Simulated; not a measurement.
Reactions of `C#C[SiH2]P`.

Computed with an electronic-structure code on PBE0-D4/def2-TZVP structures; ΔE is electronic, products minus reactants. CCSD(T)/CBS adds triple-zeta CCSD(T) − MP2 to the extrapolated MP2 energy (def2 sets, frozen cores). This one scheme is used for every species. DFT in def2-TZVPP. B3LYP here is the variant with VWN-RPA as its local correlation; programs differ in this. For Se outer-core shells are correlated without core-valence functions, which leaves a few kJ/mol of doubt a bond. Scalar relativity is left out up to krypton. Each species was taken in one conformer, which may not be the lowest.

| reaction | r2SCAN-D4 (kJ/mol) | B3LYP-D4 (kJ/mol) | B97M-V (kJ/mol) |
| --- | --- | --- | --- |
| `C#C[SiH2]P` + `N[SiH2]F` → `F[SiH2]NP` + `C#C[SiH3]` | 50 | 41 | 52 |
| `C#C[SiH2]P` + `FB[SeH]` → `C#C[Se]BF` + `[SiH3]P` | 78 | 76 | 78 |
| `C#C[SiH2]P` + `BO` → `BO[SiH2]C#C` + PH₃ | -59 | -66 | -62 |
| `C#C[SiH2]P` + CH₃OH → `C#COC` + `[SiH3]P` | 108 | 106 | 109 |
| `C#C[SiH2]P` + `[NH2][ZnH]` → `P[NH][ZnH]` + `C#C[SiH3]` | 41 | 32 | 42 |
| `C#C[SiH2]P` + `O[SiH3]` → `[SiH3]OP` + `C#C[SiH3]` | 41 | 29 | 40 |
| `C#C[SiH2]P` + CH₃SH → `CSP` + `C#C[SiH3]` | 12 | 10 | 15 |
| `C#C[SiH2]P` + `N=CF` → `F/C=N/P` + `C#C[SiH3]` | 54 | 47 | 56 |
| `C#C[SiH2]P` + H₂S → `C#C[SiH2]S` + PH₃ | -33 | -34 | -33 |
| `C#C[SiH2]P` + H₂Se → `P[SiH2][SeH]` + `C#C` | -25 | -23 | -19 |

**Question.** Give the CCSD(T)/CBS values in the same order. (Best estimate.)

**Answer.** The calculation gave: 44, 81, -65, 123, 36, 35, 12, 51, -34, -28 kJ/mol.

Largest T1 diagnostic: 0.016, for `[NH2][ZnH]`.

Wall times of runs on species here (3 to 10 atoms): PBE0-D4/def2-TZVPP single point (25 runs), 0.25 to 4.5 s each; r2SCAN-D4/def2-TZVPP single point (25 runs), 0.45 to 8 s each; PBE0-D4/def2-TZVP relaxation (25 runs), 0.6 to 41 s each; PBE0-D4/def2-TZVP vibrational analysis (24 runs), 2.9 s to 2.8 min each. They ran on 2 to 4 threads of various AMD EPYC, Arm Neoverse and Intel Xeon processors (where recorded). Some hosts were shared, and the program was a development build.
